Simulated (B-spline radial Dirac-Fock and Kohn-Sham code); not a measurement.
**Cross section and asymmetry of the 6s subshell of Cf⁶⁺**

System: californium as Cf⁶⁺, [Rn] 5f6. The computed 6s threshold is 144.2 eV; without correlation, outer thresholds are uncertain by 1 to 2 eV. With an open shell the threshold is an average over the terms of the final ion.

Model: Dirac-Hartree-Slater photoionisation with all multipoles and Dirac-Fock thresholds. Program: an atomic code on a B-spline grid. Interchannel coupling and autoionising resonances are not included, so magnitudes near threshold are approximate.

```
kinetic energy (eV)  σ (Mb)      β
                1.5  0.0675  -0.62
                1.9  0.0672  -0.62
                2.3  0.0668  -0.61
                2.9  0.0664  -0.61
                3.7  0.0659  -0.60
                4.6  0.0652  -0.59
                5.7  0.0643  -0.58
                7.2  0.0631  -0.56
                9.0  0.0615  -0.56
               11.2  0.0596  -0.56
               14.0  0.0578  -0.55
               17.5  0.0567  -0.52
               21.9  0.0561  -0.43
               27.4  0.0533  -0.36
               34.2  0.0506  -0.29
               42.8  0.0474  -0.20
               53.5  0.0442  -0.10
               66.9  0.0403   0.00
               83.7  0.0364   0.11
              104.7  0.0324   0.23
              130.9  0.0285   0.36
              163.6  0.0250   0.51
              204.6  0.0216   0.65
              255.8  0.0182   0.79
              319.9  0.0150   0.91
              400.0  0.0121   1.01
```

The cross section shows no minimum in this range. It is largest at the lowest energy, 0.0675 Mb. β ranges from -0.62 (at 1.5 eV) to 1.01.

Run: 7.1 s of CPU time on 1 thread of Neoverse-V1 (shared host), peak memory 0.44 GiB.
